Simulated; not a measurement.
The numbers below are computed, except where a source is named.
Question: The mean radii <r> (bohr) of the occupied orbitals of an atom or ion are listed with their occupations. Code: a radial shooting solver on a logarithmic mesh with Libxc functionals. Model: Dirac Kohn-Sham, Slater X-alpha with alpha = 0.667, spin-unpolarised, spherical densities, finite nucleus; Fermi nuclear charge, rms radius of each element as measured or else 0.836 A^(1/3) + 0.57 fm.

orbital  occ.      <r>
1s1/2       2  0.01241
2s1/2       2  0.05120
2p1/2       2  0.04102
2p3/2       4  0.05209
3s1/2       2   0.1337
3p1/2       2   0.1250
3p3/2       4   0.1448
3d3/2       4   0.1244
3d5/2       6   0.1301
4s1/2       2   0.2889
4p1/2       2   0.2859
4p3/2       4   0.3243
4d3/2       4   0.3184
4d5/2       6   0.3295
4f5/2       6   0.3133
4f7/2       8   0.3186
5s1/2       2   0.5899
5p1/2       2   0.6085
5p3/2       4   0.6897
5d3/2       4   0.7583
5d5/2       6   0.7865
6s1/2       2    1.307
6p1/2       2    1.462
6p3/2       4    1.744
5f5/2       6    1.184
7s1/2       1    3.619
5f7/2       4    1.237

Name the element and its charge. Open shells, if any, fill j = l - 1/2 first.

Answer: Z = 98, californium, charge +1: Cf+ in [Rn] 5f10 7s1. The 1s radius gives Z: for a bare nucleus <r> = (2 gamma + 1)/(2Z) with gamma = sqrt(1 - (Z/c)^2), 0.01223 bohr for Z = 98, and screening makes it slightly larger (0.01241 here). The occupations add up to 97, and the charge is Z minus that.

The calculation behind this took 0.26 s on one thread (processor not recorded).
